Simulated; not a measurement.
Results of a calculation; reference values are marked as such.
Bk10+, configuration [Hg] 5f5 6p2 (the NIST ground configuration).

Level of theory: Dirac Kohn-Sham, PBE, spin-unpolarised, spherical densities, point nucleus; open shells are shared between the two j in proportion to 2j + 1 (a radial shooting solver on a logarithmic mesh with Libxc functionals).

Energy parts (eV):
| part | energy |
|---|---|
| total | -876284.95 |
| kinetic | 1111559.77 |
| electron-nucleus | -2283820.70 |
| Hartree | 310212.76 |
| exchange-correlation | -14236.78 |

Orbitals (lengths in bohr, moments of r in powers of bohr; r(90%) holds 90 % of the orbital's charge):
| orbital | occ. | eigenvalue (eV) | r(90%) |
|---|---|---|---|
| 1s1/2 | 2 | -132170.5 | 0.0234 |
| 2s1/2 | 2 | -25319.96 | 0.0826 |
| 2p1/2 | 2 | -24449.41 | 0.0712 |
| 2p3/2 | 4 | -19446.83 | 0.0857 |
| 3s1/2 | 2 | -6616.564 | 0.201 |
| 3p1/2 | 2 | -6223.108 | 0.193 |
| 3p3/2 | 4 | -5054.167 | 0.220 |
| 3d3/2 | 4 | -4449.077 | 0.196 |
| 3d5/2 | 6 | -4219.762 | 0.203 |
| 4s1/2 | 2 | -1853.627 | 0.420 |
| 4p1/2 | 2 | -1674.040 | 0.422 |
| 4p3/2 | 4 | -1360.946 | 0.474 |
| 4d3/2 | 4 | -1080.734 | 0.478 |
| 4d5/2 | 6 | -1024.328 | 0.493 |
| 4f5/2 | 6 | -655.4010 | 0.491 |
| 4f7/2 | 8 | -640.0371 | 0.498 |
| 5s1/2 | 2 | -540.8054 | 0.844 |
| 5p1/2 | 2 | -468.2010 | 0.879 |
| 5p3/2 | 4 | -388.4694 | 0.987 |
| 5d3/2 | 4 | -282.2157 | 1.10 |
| 5d5/2 | 6 | -270.0114 | 1.13 |
| 5f5/2 | 2.14286 | -150.9019 | 1.47 |
| 5f7/2 | 2.85714 | -148.7829 | 1.49 |
| 6s1/2 | 2 | -194.4112 | 1.69 |
| 6p1/2 | 0.666667 | -169.3076 | 1.81 |
| 6p3/2 | 1.33333 | -150.3001 | 2.01 |

The highest occupied level is 5f7/2 at -148.78 eV. The density falls to 0.001 e/bohr^3 at r = 2.64 bohr. Summed over all electrons, <r^2> = 27.99 bohr^2, which gives a Langevin (diamagnetic) susceptibility term of -22.2 x 10^-6 cm^3/mol. For comparison, the ionisation energy in NIST's Atomic Spectra Database is 171 eV (theoretical). In exact Kohn-Sham theory the highest level is minus the ionisation energy, but local and semilocal functionals leave it too shallow, through self-interaction and a potential that decays too fast; potentials with the right tail come closer.

Beside tabulated values, note that spin-unpolarised runs miss the spin-polarisation part of the exchange energy of open shells.

The run behind this took 0.19 s on one thread (processor not recorded).
